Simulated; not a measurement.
Consider the redistribution: `C[O][GeH]` + `[CH3][Ga]([NH2])[SH]` → `[NH2][GeH]` + `C[O][Ga]([CH3])[SH]`.

Computed with an electronic-structure code on PBE0-D4/def2-TZVP structures; ΔE is electronic, products minus reactants. CCSD(T)/CBS adds triple-zeta CCSD(T) − MP2 to the extrapolated MP2 energy (def2 sets, frozen cores). DFT in def2-TZVPP. B3LYP here is the variant with VWN-RPA as its local correlation; programs differ in this. For Ga, Ge outer-core shells are correlated without core-valence functions, which leaves a few kJ/mol of doubt a bond. Scalar relativity is left out up to krypton. Each species was taken in one conformer, which may not be the lowest.

Task: Is it downhill or uphill in electronic energy at CCSD(T)/CBS, and by how much? (Best estimate.)

Result: The calculation gave: Downhill: ΔE = -0.09 eV.

Task: What do these levels give: r2SCANh-D4, B3LYP, LC-ωPBE, MP2/def2-SVP, HF/def2-TZVPP, MP2/def2-TZVPP? (Estimate.)

Result: The calculation gave: r2SCANh-D4 -0.13, B3LYP -0.09, LC-ωPBE -0.08, MP2/def2-SVP -0.20, HF/def2-TZVPP -0.10, MP2/def2-TZVPP -0.11 eV.

Largest T1 diagnostic among the species: 0.016.

At CCSD(T), def2-SVP lies −0.11 eV from the extrapolated value and def2-TZVPP −0.03 eV. Leaving LDA and LC-ωPBE aside and taking each functional with its dispersion term where it has one, the values, not all of them listed here, spread over 0.05 eV, from r2SCAN-D4 to CAM-B3LYP-D4.

Wall-clock times of runs on species here (5 to 12 atoms): PBE0-D4/def2-TZVPP single point (4 runs), 1.1 to 18 s each on 2 threads, plus one NVIDIA H100 GPU for one of the runs; PBE0-D4/def2-TZVP vibrational analysis (4 runs), 20 s to 3.4 min each on 2 threads, plus one NVIDIA H100 GPU for 2 of the runs. The processor was AMD EPYC 7R13 (where recorded). Some hosts and some GPUs were shared with other jobs. The program was a development build.
